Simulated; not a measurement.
Reactions of CH$_{5}$ClFGaSi, SMILES `C[SiH2][Ga]([F])[Cl]`.

Gas-phase electronic energies from the program, PBE0-D4/def2-TZVP geometries. CCSD(T)/CBS adds triple-zeta CCSD(T) − MP2 to the extrapolated MP2 energy (def2 sets, frozen cores). This one scheme is used for every species, atoms too. No spin–orbit coupling; open shells (•) take unrestricted orbitals. Spin–orbit coupling would lower the free atoms: a little for C, Cl, F, Si; clearly for Ga. For As, Ga outer-core shells are correlated without core-valence functions, so the limit isn't a true one: a few kJ/mol of doubt a bond, and 10 to 20 or more in all where bonds break to atoms. Scalar relativity is left out up to krypton. One conformer a species, not always the lowest.

Task: Order these by ΔE at CCSD(T)/CBS, lowest first. (An estimate is asked.)
A. `C[SiH2][Ga]([F])[Cl]` + `BN[SiH3]` → `BN([SiH3])[SiH2]C` + `[F][GaH][Cl]`
B. `C[SiH2][Ga]([F])[Cl]` + `CC(=O)O` → `C[SiH2]OC(C)=O` + `[F][GaH][Cl]`
C. `C[SiH2][Ga]([F])[Cl]` → C• + Cl• + F• + Ga• + 5 H• + Si•
D. `C[SiH2][Ga]([F])[Cl]` → `[CH2]` (triplet) + `[F][Ga]([SiH3])[Cl]`
E. `C[SiH2][Ga]([F])[Cl]` + HCl → `[F][Ga]([Cl])[Cl]` + `C[SiH3]`
F. `C[SiH2][Ga]([F])[Cl]` + `[AsH3]` → `C[SiH2][AsH2]` + `[F][GaH][Cl]`
G. `C[SiH2][Ga]([F])[Cl]` + `O=C/C=C\O` → `[F][Ga-]1([Cl])[O]C=CC=[O+]1` + `C[SiH3]`
H. `C[SiH2][Ga]([F])[Cl]` + H₂ → `[F][Ga]([SiH3])[Cl]` + CH₄

Result: G (-129.7 kJ/mol), E (-66.3 kJ/mol), B (-56.2 kJ/mol), H (-24.9 kJ/mol), A (-16.8 kJ/mol), F (+0.8 kJ/mol), D (+478.2 kJ/mol), C (+3329.6 kJ/mol).

Largest T1 diagnostic: 0.018, for `O=C/C=C\O`.

Wall times of runs on species here (2 to 15 atoms): PBE0-D4/def2-TZVP relaxation (17 runs), 0.15 to 48 s each on 2 to 4 threads, plus one NVIDIA H100 GPU for 4 of the runs; PBE0-D4/def2-TZVP vibrational analysis (16 runs), 0.15 s to 4.3 min each on 2 to 4 threads, plus one NVIDIA H100 GPU for 3 of the runs. They ran on AMD EPYC 7R13 or Arm Neoverse V2 (where recorded). Some hosts and some GPUs were shared with other jobs. The program was a development build.
